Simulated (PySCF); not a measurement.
Here is a job for PySCF.
```python
from pyscf import gto, scf, dft, solvent

mol = gto.Mole()
mol.atom = '''
    B    -0.99318531    0.58081589   -0.59232588
    F    -2.17850459    0.03723012   -0.63419204
    F    -0.86903896    1.75669555   -1.14379190
    I     0.61120412   -0.35942284    0.35780160
'''
mol.basis = 'def2-svp'
mol.ecp = {'I': 'def2-svp'}
mol.verbose = 3
mol.build()

mf = dft.RKS(mol)
mf.xc = 'm062x'
mf = mf.PCM()
mf.with_solvent.method = 'IEF-PCM'
mf.with_solvent.eps = 19.264
mf.with_solvent.r_probe = 0.5
mf.kernel()
```

What is the computed Mulliken (on the basis functions themselves) charges in atom order (PySCF with M062X/def2-SVP, IEF-PCM(2-propanol))?

B1 0.31, F2 -0.08, F3 -0.08, I4 -0.14

Give the total energy at the level M062X/def2-SVP, IEF-PCM(2-propanol).

-522.0590 Eh

Give the number of basis functions at the level M062X/def2-SVP, IEF-PCM(2-propanol).

68

Give the dipole moment at the level M062X/def2-SVP, IEF-PCM(2-propanol).

0.39 D

What HOMO energy does M062X/def2-SVP, IEF-PCM(2-propanol) give?

-9.27 eV

Roughly what does it cost on one core?

around 11 core-seconds (rough).
